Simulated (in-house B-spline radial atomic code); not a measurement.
Ionising the polonium ion Po⁸⁺ with different functionals

Computed with a B-spline radial code for spherical atoms: four-component Dirac-Coulomb Hamiltonian, Fermi nucleus of rms radius 5.5628 fm, spin-restricted, spherical fractional occupations for the functionals. The ionisation energy is the difference of two self-consistent energies, [Xe] 4f14 5d8 → [Xe] 4f14 5d7, without Breit or QED terms; ε is the level of the shell that loses the electron (mean over j). The electron is taken from both j subshells in proportion to 2j + 1, so the result is a j average, not the step between ground levels.

Hybrids are left out here: with spherical fractional occupations of an open shell their exact exchange keeps a self-interaction that integer-occupation calculations don't have.

| method | rung | ΔSCF (eV) | -ε(5d) (eV) |
| --- | --- | --- | --- |
| LDA VWN5 | LDA | 149.29 | 139.36 |
| relativistic LDA | LDA | 149.27 | 139.34 |
| LDA PW92 | LDA | 149.28 | 139.35 |
| LDA exchange-only | LDA | 147.30 | 137.39 |
| PBE | GGA | 149.03 | 139.10 |
| PBEsol | GGA | 149.04 | 139.12 |
| BLYP | GGA | 148.77 | 138.85 |
| RPBE | GGA | ? | ? |
| PW91 | GGA | 149.12 | 139.19 |
| BP86 | GGA | 149.11 | 139.18 |
| AM05 | GGA | 149.08 | 139.15 |
| OLYP | GGA | ? | ? |

(1) What does OLYP give?

(2) What does RPBE give?

(3) How do they compare with the NIST value?

Results:

(1) ΔSCF 149.57 eV, and -ε(5d) = 139.62 eV.

(2) ΔSCF 148.98 eV, and -ε(5d) = 139.05 eV.

(3) NIST lists 146 eV ± 2.2 (tabulated theory, ground level to ground level). Errors run from +1.20 to +3.47 eV; all lie within about twice that uncertainty, so the table can't rank the methods.

Cost: 12 timed runs behind this needed 3.1 to 3.8 s of wall time each (median 3.3 s), on one thread (processor not recorded).
